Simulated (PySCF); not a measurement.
Structure elucidation problem

Molecular formula: C5H10OSi. Simulated spectra:

1H NMR (300 MHz, computed): δ 6.54 (m, 1H), 5.63 (q, 1H), 4.89 (m, 1H), 4.50 (m, 1H), 4.27 (s, 3H), 1.84 (d, 3H).

13C{1H} NMR (computed): δ 159.0 (C), 155.8 (CH), 121.9 (CH), 98.3 (CH2), 18.1 (CH3).

[PySCF: GFN2-xTB structure; NMR shieldings at PBE0/pcSseg-1/GIAO; rapidly exchanging positions averaged; relativity neglected; isolated molecule; one computed conformer]

References, each an isolated molecule treated in the same way: TMS for 1H (σ = 31.72 ppm) and 13C (σ = 186.93 ppm).

**Question.** Choose the structure that fits.
A. O=C[SiH2]C1CCC1
B. CC1=CC[Si@]1(C)O
C. C[C@@]12C[C@@H]1[C@H]2O[SiH3]
D. C=CO/C([SiH3])=C/C
E. C=C/C=C\[SiH2]OC
F. C[C@@H]1OC=C[Si@H]1C

**Answer.** D. 

1. The formula gives 2 degrees of unsaturation (no ring in the answer).
2. 5 carbon signals for 5 carbons: no two carbons are equivalent.
3. Carbon types of the structure: 1 × C, 2 × CH, 1 × CH2, 1 × CH3, leaving 3 H on heteroatoms.
4. δC 159.0, 155.8: alkene carbon bearing oxygen; an sp2 carbon further deshielded by the attached heteroatom.
5. δC 121.9, 98.3: β carbon of an enol-ether or enamine type C=C.
6. δC 18.1: allylic methyl carbon; a saturated carbon with 1 carbon neighbour and no heteroatom attached.
7. δH 5.63, 4.89, 4.50: hydrogen on a β carbon of an enol-ether or enamine type C=C.
8. δH 1.84: hydrogen on an allylic methyl carbon; allylic position.

The others: CC1=CC[Si@]1(C)O would give 5 signals for carbon-bound and other non-exchanging H, not 6; C=C/C=C\[SiH2]OC would give 7 signals for carbon-bound and other non-exchanging H, not 6; C[C@@H]1OC=C[Si@H]1C has carbons computed at 171.1, 91.9, 70.5, 22.3, -1.7, with a different DEPT pattern; O=C[SiH2]C1CCC1 would give 4 carbon signals, not 5; C[C@@]12C[C@@H]1[C@H]2O[SiH3] has carbons computed at 69.7, 19.2, 10.7, 9.2, 7.5.

Shifts are as computed. Against solution values, carbons near 30 ppm lie about +3 ppm off and those near 130 ppm about +5 ppm. Of 1211 compounds with measured shifts, 218 miss one by over three times the rms of a fit or turn the order of signals round; such compounds aren't used in these exercises. Multiplicities follow the n + 1 count of equivalent neighbours, as no J values were calculated; m marks all less simple cases, F and P coupling included.

Run times: 6 timed runs behind this (PBE0/pcSseg-1 NMR shielding; inputs of 17 atoms) needed 19 to 89 s of wall time each (median 45 s), on one thread of various AMD EPYC, Arm Neoverse and Intel Xeon processors (where recorded). Some hosts were shared with other jobs, which can slow a run.
